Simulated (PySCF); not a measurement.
A simulated first-order isotropic EPR spectrum at 9.614 GHz has these lines.

```tsv
field (mT)	relative intensity
341.39	1
341.74	2
341.88	2
342.09	1
342.22	4
342.36	1
342.57	2
342.71	2
342.95	1
343.05	1
343.30	2
343.43	2
343.64	1
343.78	4
343.91	1
344.12	2
344.26	2
344.61	1
```

(1) Find the g value from the centre of the pattern.

(2) Take the pattern apart into splittings.

(3) The radical has the formula C7H5. Propose a structure, and say which nuclei carry the couplings.

Answers

(1) The pattern is symmetric about 343.00 mT, so g = hν/(μB·B0) = 9614/(13.99624 × 343.00) = 2.0026, a shift of +0.3 × 10⁻³ from the free-electron value.

(2) The first two lines at either end are about 0.35 mT apart, which is the smallest coupling, and their intensity ratio 1:2 counts the nuclei that share it. In full: a 1:1 doublet of 1.55 mT (44 MHz), from 1 nucleus of spin 1/2; a 1:2:1 triplet of 0.48 mT (14 MHz), from 2 nuclei of spin 1/2; a 1:2:1 triplet of 0.35 mT (10 MHz), from 2 nuclei of spin 1/2. Check: Σ 2nI·a is the distance from the first to the last line, 3.21 mT.

(3) The pattern alone needn't single out one isomer; the structure behind this simulation is `c1cc2[CH]c2cc1` [radical], numbered [CH:1]1[c:2]2[cH:3][cH:4][cH:5][cH:6][c:7]21 (hydrogens: H8 on C1; H9 on C3; H10 on C4; H11 on C5; H12 on C6). 1.55 mT: 1H at H8 (1 bond from C1; computed sign −); 0.48 mT: 1H at H9/H12 (3 bonds from C1, on C3 of spin population +0.19; computed sign −); 0.35 mT: 1H at H10/H11 (4 bonds from C1, on C4 of spin population +0.11; computed sign −). The Mulliken spin populations are largest on C1 (+0.56), C3 (+0.19), C6 (+0.19) and C4 (+0.11). Three atoms exceed +0.15. The angles at C1 add up to 360.0°, so it is planar.

Method: UKS B3LYP, IGLO-III on C, pcH-1 on H, non-relativistic, mean-field spin-orbit, GIAO in PySCF 2.14.0. Geometry: PBE0-D3(BJ)/def2-SVP; no solvent, vibrations or thermal averaging. Stability of the SCF solution: not tested.

Rare isotopes and splittings under 0.04 mT were left out of the simulation.

On one thread of an x86-64 server, no GPU, on a shared host, this took 51 s wall.
